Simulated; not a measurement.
The same ligand exchange along the group Al, Ga, In.

Program: an electronic-structure code. Geometries: PBE0-D4/def2-TZVP. ΔE: electronic, gas phase. CCSD(T)/CBS adds triple-zeta CCSD(T) − MP2 to the extrapolated MP2 energy (def2 sets, frozen cores). This one scheme is used for every species. def2 core potentials past Kr. For Ga, Ge, In outer-core shells are correlated without core-valence functions, which leaves a few kJ/mol of doubt a bond. Scalar relativity is left out up to krypton. Each species was taken in one conformer, which may not be the lowest.

Task: Order these by ΔE at CCSD(T)/CBS, lowest first. (An estimate is asked.)
A. `[Cl][InH][GeH3]` + `N=C=S` → `S=C=[N][GeH3]` + `[Cl][InH2]`
B. `[Cl][AlH][GeH3]` + `N=C=S` → `S=C=[N][GeH3]` + `[AlH2][Cl]`
C. `[Cl][GaH][GeH3]` + `N=C=S` → `S=C=[N][GeH3]` + `[Cl][GaH2]`

Result: B (-19.2 kJ/mol), C (-7.3 kJ/mol), A (+9.8 kJ/mol).

Largest T1 diagnostic: 0.019, for `N=C=S`.

Wall times of runs on species here: PBE0-D4/def2-TZVP vibrational analysis (8 runs), 2.9 s to 2.5 min each. They ran on 2 to 4 threads of various AMD EPYC and Arm Neoverse processors (where recorded). Some shared hosts; development build.
